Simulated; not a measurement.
The dubnium ion Db12+, configuration [Rn] 5f7 (the NIST ground configuration). Calculated with a radial shooting solver on a logarithmic mesh with Libxc functionals: scalar-relativistic Kohn-Sham, r2SCAN, spin-polarised, spherical densities, finite nucleus; open shells are filled with parallel spins first (spin-orbit coupling, left out, can overturn this in heavy ions); meta-GGA in the generalised Kohn-Sham scheme; Fermi nuclear charge, rms radius 5.96 fm (estimated from 0.836 A^(1/3) + 0.57 fm).

Normalised radial functions P(r) = r R(r), r in bohr:

r           5f up    6p up  6p down
0.001115   0.0000   0.0061   0.0060
0.001487   0.0000   0.0096   0.0094
0.001967   0.0000   0.0146   0.0143
0.002624   0.0000   0.0226   0.0221
0.003472   0.0000   0.0342   0.0334
0.00463    0.0000   0.0516   0.0505
0.006127   0.0001   0.0759   0.0742
0.008171   0.0002   0.1098   0.1074
0.01081    0.0005   0.1514   0.1481
0.01442    0.0015   0.1992   0.1948
0.01908    0.0039   0.2392   0.2340
0.02525    0.0098   0.2514   0.2459
0.03367    0.0245   0.2034   0.1989
0.04455    0.0565   0.0724   0.0708
0.05942    0.1239  -0.1344  -0.1315
0.07862    0.2419  -0.3120  -0.3052
0.1049     0.4238  -0.3035  -0.2968
0.1387     0.6210  -0.0164  -0.0159
0.1851     0.7271   0.3780   0.3699
0.2448     0.5733   0.4248   0.4156
0.3266     0.0615  -0.0818  -0.0803
0.4321    -0.6351  -0.6258  -0.6117
0.5763    -1.1822  -0.4585  -0.4468
0.7625    -1.2471   0.4007   0.3893
1.009     -0.9028   1.0883   1.0735
1.346     -0.4392   1.0051   1.0131
1.78      -0.1386   0.4852   0.5030
2.375     -0.0229   0.1137   0.1215
3.142     -0.0018   0.0122   0.0134

5f up: eigenvalue -244.07 eV, 1 radial node at r = 0.335 bohr, <r> = 0.773 bohr, 90 % of the charge inside 1.15 bohr. 6p up: eigenvalue -225.71 eV, 4 radial nodes at r = 0.0497, 0.140, 0.315, 0.677 bohr, <r> = 1.17 bohr, 90 % of the charge inside 1.63 bohr. 6p down: eigenvalue -222.34 eV, 4 radial nodes at r = 0.0496, 0.140, 0.315, 0.677 bohr, <r> = 1.18 bohr, 90 % of the charge inside 1.65 bohr.

Timing: the calculation behind this needed 0.3 s on one thread (processor not recorded).
